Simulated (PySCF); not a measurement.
Relatives of 4-(trifluoromethyl)benzaldehyde: electron affinity (adiabatic, 0 K with zero-point energy, eV)

Computed at ωB97X-D3(BJ)/ma-def2-SVP // PBE0-D3(BJ)/ma-def2-SVP with PySCF (density fitting, grid level 2). ωB97X-D3(BJ) is ωB97X-V with D3(BJ) in place of VV10. Zero-point energies come from unscaled GFN2-xTB harmonic frequencies. These were taken at the GFN2-xTB minima.

Starting point: 4-(trifluoromethyl)benzaldehyde, `O=Cc1ccc(C(F)(F)F)cc1` (C8H5F3O), 1.15.

```tsv
molecule	value	change
CC(=O)c1cccc(C(F)(F)F)c1 (C9H7F3O)	0.81	-0.33
3-(trifluoromethyl)benzonitrile, N#Cc1cccc(C(F)(F)F)c1 (C8H4F3N)	0.81	-0.33
N#Cc1ccccc1C(F)(F)F (C8H4F3N)	0.87	-0.27
trifluoroacetophenone, O=C(c1ccccc1)C(F)(F)F (C8H5F3O)	1.16	0.01
```

Gas phase, one low conformer a species, no spin-orbit coupling; the best conformer of a species may have been missed, which can turn small differences round.

Problem. How does the value change on going from the starting point to 3-(trifluoromethyl)benzaldehyde, `O=Cc1cccc(C(F)(F)F)c1` (C8H5F3O)?

Solution. It falls by 0.16 to 0.99.

Differences come from unrounded values, so a last digit can differ from that of the printed terms.

Run times: 6 timed runs behind this (inputs of 16 to 20 atoms) took 14 to 33 min of wall time each (median 18 min), on one thread of various AMD EPYC, Arm Neoverse and Intel Xeon processors. The hosts were shared, so the times are rough.
